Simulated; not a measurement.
Gas-phase electronic energies from the program, PBE0-D4/def2-TZVP geometries. CCSD(T)/CBS is the MP2 limit (def2-TZVPP, def2-QZVPP) plus CCSD(T) − MP2 in def2-TZVPP, frozen cores. This one scheme is used for every species. Functionals use def2-TZVPP. For Br outer-core shells are correlated without core-valence functions, which leaves a few kJ/mol of doubt a bond. Scalar relativity is left out up to krypton.

Reaction (substitution at a C–F bond): `FC1(Br)CC1` + HCl → `ClC1(Br)CC1` + H–F

(1) Is it downhill or uphill in electronic energy at CCSD(T)/CBS, and by how much? (Best estimate.)

(2) What do these levels give: CAM-B3LYP-D4, revPBE, BLYP, HF/def2-SVP, CCSD/def2-TZVPP, MP2/CBS(def2)? (An estimate is asked.)

(3) What do rigid-rotor, harmonic-oscillator terms from PBE0-D4/def2-TZVP frequencies (298.15 K, 1 bar) make of the CCSD(T)/CBS value? (An estimate is asked.)

Largest T1 diagnostic among the species: 0.009.

Results:

(1) Computed: Downhill: ΔE = -4.6 kcal/mol.

(2) The program gave: CAM-B3LYP-D4 0.2, revPBE -0.5, BLYP 1.3, HF/def2-SVP 5.4, CCSD/def2-TZVPP -2.1, MP2/CBS(def2) -8.2 kcal/mol.

(3) Computed: ΔZPE = +0.9 kcal/mol, ΔH = -3.6 kcal/mol, ΔS = -2 J/(mol·K), ΔG = -3.4 kcal/mol.

From r2SCAN to r2SCAN0 (25 % exact exchange), in def2-TZVPP and without D4, ΔE moves by −0.7 kcal/mol. Leaving LDA and LC-ωPBE aside and taking each functional with its dispersion term where it has one, the values, not all of them listed here, spread over 4.0 kcal/mol, from PBE-QIDH to B97M-V.

Wall times of runs on species here (2 to 9 atoms): PBE0-D4/def2-TZVPP single point (4 runs), 0.15 to 3.8 s each; B3LYP-D4/def2-TZVPP single point (4 runs), 0.25 to 6 s each; PBE0-D4/def2-TZVP relaxation (4 runs), 0.65 to 27 s each; PBE0-D4/def2-TZVP vibrational analysis (4 runs), 1.2 s to 2.8 min each. They ran on 2 to 4 threads of AMD EPYC 9R45 or Arm Neoverse V1 (where recorded). Some hosts were shared with other jobs. The program was a development build.
